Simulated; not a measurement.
Consider the ligand exchange at a Ga–C bond: `C[C](=O)[GaH2]` + H₂S → `[SH][GaH2]` + `CC=O`.

Calculated with an electronic-structure code (gas phase, PBE0-D4/def2-TZVP geometries, no zero-point term in ΔE). CBS: MP2 limit from def2 TZ/QZ plus the TZ coupled-cluster correction, frozen cores. This one scheme is used for every species. Functionals use def2-TZVPP. HSE06 is defined as in plane-wave codes. For Ga outer-core shells are correlated without core-valence functions, which leaves a few kJ/mol of doubt a bond. Scalar relativity is left out up to krypton.

`C[C](=O)[GaH2]`:

Cartesian coordinates in Å:
```
C -0.379 1.378 0.327
C 0.346 0.192 -0.213
O 1.368 0.295 -0.871
Ga 0.100 -1.787 -0.169
H -0.452 1.290 1.416
H 0.126 2.308 0.055
H -1.404 1.377 -0.056
H 0.899 -2.595 0.906
H -0.603 -2.459 -1.395
```

H₂S:

Z-matrix (Å, degrees):
```
S
H 1 1.341
H 1 1.341 2 92.3
```

`[SH][GaH2]`:

Cartesian coordinates in Å:
```
S 0.736 -0.256 1.394
Ga -0.111 -0.204 -0.634
H 0.120 0.863 1.807
H 0.331 -1.371 -1.568
H -1.076 0.967 -0.998
```

`CC=O`:

Cartesian coordinates in Å:
```
C -0.443 -0.300 -0.362
C 0.601 0.396 0.450
O 1.671 0.743 0.035
H -0.683 -1.262 0.103
H -0.104 -0.451 -1.385
H -1.365 0.289 -0.352
H 0.323 0.585 1.511
```

```csv
level,ΔE (kJ/mol)
HSE06,-127.1
SCS-MP2/def2-TZVPP,-125.9
```

Q: What does CCSD(T)/CBS give? (An estimate is asked.)

A: the program gave: -122.1 kJ/mol. The listed levels differ from it by -5.0, -3.8 kJ/mol.

Q: What do rigid-rotor, harmonic-oscillator terms from PBE0-D4/def2-TZVP frequencies (298.15 K, 1 bar) make of the CCSD(T)/CBS value? (Estimate.)

A: The calculation gave: ΔZPE = +11.7 kJ/mol, ΔH = -113.9 kJ/mol, ΔS = -1 J/(mol·K), ΔG = -113.5 kJ/mol.

Largest T1 diagnostic among the species: 0.017.

From PBE to PBE0 (25 % exact exchange), in def2-TZVPP and without D4, ΔE moves by −9.1 kJ/mol. In def2-TZVPP, CCSD(T) changes the Hartree–Fock value by +20.3 kJ/mol (the triples alone add +2.9 kJ/mol) and MP2 changes it by +15.9 kJ/mol. Leaving LDA and LC-ωPBE aside and taking each functional with its dispersion term where it has one, the values, not all of them listed here, spread over 17.7 kJ/mol, from BHLYP-D4 to BLYP-D4. LDA lies +4.1 kJ/mol from PBE without D4.

CCSD(T)/CBS has its own doubt, a few kJ/mol and more with outer-core shells, so smaller differences from it don't rank the levels.

Wall times of runs on species here (3 to 9 atoms): BLYP-D4/def2-TZVPP single point (4 runs), 0.2 to 2.5 s each; PBE0-D4/def2-TZVPP single point (4 runs), 0.25 to 3.8 s each; LC-wPBE/def2-TZVPP single point (2 runs), 0.8 to 3.3 s each; CCSD(T)/def2-TZVPP single point (4 runs), 0.3 s to 2.5 min each; PBE0-D4/def2-TZVP relaxation (4 runs), 0.6 s to 1.7 min each; PBE0-D4/def2-TZVP vibrational analysis (4 runs), 2.9 s to 2.6 min each. They ran on 2 to 4 threads of Arm Neoverse V1 or Arm Neoverse V2 (where recorded). Some hosts were shared with other jobs. The program was a development build.
